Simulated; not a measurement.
Values are calculated unless marked as measured or tabulated.
The mean radii <r> (bohr) of the occupied orbitals of an atom or ion are listed with their occupations. Code: a radial shooting solver on a logarithmic mesh with Libxc functionals. Model: scalar-relativistic Kohn-Sham, LDA (Slater exchange, Perdew-Wang correlation), spin-polarised, spherical densities, finite nucleus; Fermi nuclear charge, rms radius of each element as measured or else 0.836 A^(1/3) + 0.57 fm.

orbital  occ.      <r>
1s up       1  0.01481
1s down     1  0.01481
2s up       1  0.06226
2s down     1  0.06226
2p up       3  0.05720
2p down     3  0.05720
3s up       1   0.1606
3s down     1   0.1606
3p up       3   0.1636
3p down     3   0.1636
3d up       5   0.1484
3d down     5   0.1484
4s up       1   0.3505
4s down     1   0.3505
4p up       3   0.3754
4p down     3   0.3754
4d up       5   0.3916
4d down     5   0.3916
4f up       7   0.3972
4f down     7   0.3972
5s up       1   0.7495
5s down     1   0.7495
5p up       3   0.8473
5p down     3   0.8473
5d up       5    1.035
5d down     5    1.035
6s up       1    1.759
6s down     1    1.758
6p up       3    2.266
6p down     3    2.253
7s up       1    5.334

Name the element and its charge. Open shells, if any, are filled with parallel spins first.

Answer. Z = 87, francium, charge 0: Fr in [Rn] 7s1. The 1s radius gives Z: for a bare nucleus <r> = (2 gamma + 1)/(2Z) with gamma = sqrt(1 - (Z/c)^2), 0.01463 bohr for Z = 87, and screening makes it slightly larger (0.01481 here). The occupations add up to 87, and the charge is Z minus that.

The calculation behind this needed 0.32 s of wall time on one thread (processor not recorded).
